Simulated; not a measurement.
A set of 12 reactions (group exchange), with CCSD(T)/CBS values in kJ/mol:

```csv
reaction,ΔE
`[SiH3]C1O[SiH2]O1` + `[Cl][InH][Cl]` → `[SiH3][In]([Cl])[Cl]` + `C1O[SiH2]O1`,-69.3
`OC(=S)[O][GeH3]` + `FC1O[SiH2]1` → `F[C@H]1O[Si@H]1[GeH3]` + `OC(O)=S`,11.1
`C[Te][SiH](O)F` + `OBO` → `C[Te]B(O)O` + `O[SiH2]F`,17.6
`O[SiH2]N[SiH](O)O` + `CBS` → `O[SiH2]CBS` + `N[SiH](O)O`,68.0
`BN([SiH3])CC` + `C=C=C=N` → `CC=C=C=N` + `BN(C)[SiH3]`,-8.9
`[SiH3]CCBr` + `OBO` → `OB(O)[SiH3]` + `CCBr`,28.1
`CC(=O)Cl` + `C=CC` → `C=C(C)C(=O)Cl` + CH₄,-15.2
`[F][GeH2][SH]` + `C[SiH2]C(F)(F)F` → `C[SiH2][GeH2][SH]` + `FC(F)(F)F`,50.2
`CNC(C)=O` + `BCBCl` → `BCB(C)Cl` + `CC(N)=O`,-74.9
`CBC=[Se]` + `C=CBr` → `C=C(Br)BC` + `C=[Se]`,-6.3
`[CH3][Al]([NH2])[OH]` + `N=CF` → `[CH3][Al]([NH2])[C](=N)F` + H₂O,117.5
`C#C[NH][SnH3]` + `BC(=C)C` → `B[C](=C)[SnH3]` + `C#CNC`,61.0
```

Gas-phase electronic energies from the program, PBE0-D4/def2-TZVP geometries. CCSD(T)/CBS adds triple-zeta CCSD(T) − MP2 to the extrapolated MP2 energy (def2 sets, frozen cores). This one scheme is used for every species. DFT in def2-TZVPP. Elements past krypton have def2 core potentials. For Br, Ge, In, Se, Sn, Te outer-core shells are correlated without core-valence functions, which leaves a few kJ/mol of doubt a bond. Scalar relativity is left out up to krypton. Each species was taken in one conformer, which may not be the lowest.

Q: Give the mean, mean absolute and largest difference (level minus CCSD(T)/CBS, kJ/mol) for: r2SCAN-D4, PBE0-D4, ωB97X-V, ωB97M-V, B2PLYP, PBE, r2SCAN, HF/def2-TZVPP, SCS-MP2/def2-TZVPP, CCSD/def2-TZVPP, CCSD(T)/def2-TZVPP, MP2/def2-QZVPP, HF/CBS(def2), MP2/CBS(def2). (An estimate is asked.)

A: The calculation gave: 
```
             level  mean  mean absolute  largest
         r2SCAN-D4  -0.6            4.3     12.2
           PBE0-D4  -3.5            5.7    -18.1
           ωB97X-V   0.7            1.7      4.4
           ωB97M-V   0.8            1.4      5.4
            B2PLYP   1.7            3.1      6.3
               PBE  -3.5            7.4    -17.6
            r2SCAN  -0.5            4.3     12.7
     HF/def2-TZVPP   5.0            8.1     22.9
SCS-MP2/def2-TZVPP   2.0            3.9     13.8
   CCSD/def2-TZVPP   0.3            2.9     -6.5
CCSD(T)/def2-TZVPP  -0.5            2.2     -6.7
    MP2/def2-QZVPP   0.8            3.2      6.8
      HF/CBS(def2)   6.0            8.4     24.8
     MP2/CBS(def2)   0.7            3.2      7.0
```

The largest T1 diagnostic in the set is 0.018, for `CBC=[Se]` (customary mark 0.02).

CCSD(T)/CBS is a level of theory with its own doubt, and the functionals carry their triple-zeta basis error, so these figures describe this set and don't rank the functionals.

Wall times of runs on species here (3 to 15 atoms): PBE0-D4/def2-TZVPP single point (47 runs), 0.2 to 7 s each on 2 to 4 threads, plus one NVIDIA H100 GPU for one of the runs; B97M-V/def2-TZVPP single point (38 runs), 0.55 to 22 s each on 2 to 4 threads, plus one NVIDIA H100 GPU for one of the runs; MP2/def2-QZVPP single point (41 runs), 6 to 62 s each on 2 to 4 threads, plus one NVIDIA H100 GPU for one of the runs; PBE0-D4/def2-TZVP vibrational analysis (38 runs), 0.8 s to 7.2 min each on 2 to 4 threads, plus one NVIDIA H100 GPU for one of the runs. They ran on various AMD EPYC, Arm Neoverse and Intel Xeon processors (where recorded). Some hosts and some GPUs were shared with other jobs. The program was a development build.
